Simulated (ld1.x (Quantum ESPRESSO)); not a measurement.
# terbium (Tb): TM pseudisation with PBE, scalar-relativistic reference atom.

| Item | Value |
| --- | --- |
| Element | Tb (Z = 65) |
| Generator | ld1.x (Quantum ESPRESSO) 7.5 |
| Type | norm-conserving Troullier–Martins (Kleinman–Bylander form) |
| Functional | PBE |
| Relativity | scalar-relativistic |
| Frozen core | [Kr] 4d10 |
| Valence charge | 19 |
| Reference configuration | 4f9 5s2 5p6 5d0 6s0.5 6p0 (charge +1.5) |
| Partial waves | 5s (bound): rc 1.75 bohr; 5p (bound): rc 2.10 bohr; 4f (bound): rc 0.65 bohr; 5d (bound, empty): rc 2.60 bohr |
| Local potential | the d channel |
| Core correction | Bessel-smoothed model core inside 0.45 bohr |

Occupied shells without a wave of their own: 6s. They enter only through the test configuration that unscreens the potential, and ld1.x also counts them in the model core charge.

All-electron outer shells of the reference configuration (PBE, scalar-relativistic, ld1.x):

| shell | level (eV) | outermost node (bohr) | outermost maximum (bohr) |
| --- | --- | --- | --- |
| 4p | -290.29 | 0.28 | 0.53 |
| 4d | -156.85 | 0.26 | 0.55 |
| 5s | -57.54 | 0.64 | 1.18 |
| 5p | -34.84 | 0.69 | 1.35 |
| 4f | -12.98 | – | 0.56 |
| 6s | -11.50 | 1.59 | 3.20 |
| 5d | -10.17 | 0.78 | 1.99 |
| 6p | -7.76 | 1.91 | 4.06 |

Does this generation succeed?

No. ld1.x (Quantum ESPRESSO) 7.5 stopped with "run_pseudo: Errors in PS-KS equation": the pseudo-atom solver did not find the valence states with the expected number of nodes, which is the usual sign of a ghost state.

Cost: the run behind this lasted 0.74 s of wall time on one thread (processor not recorded).
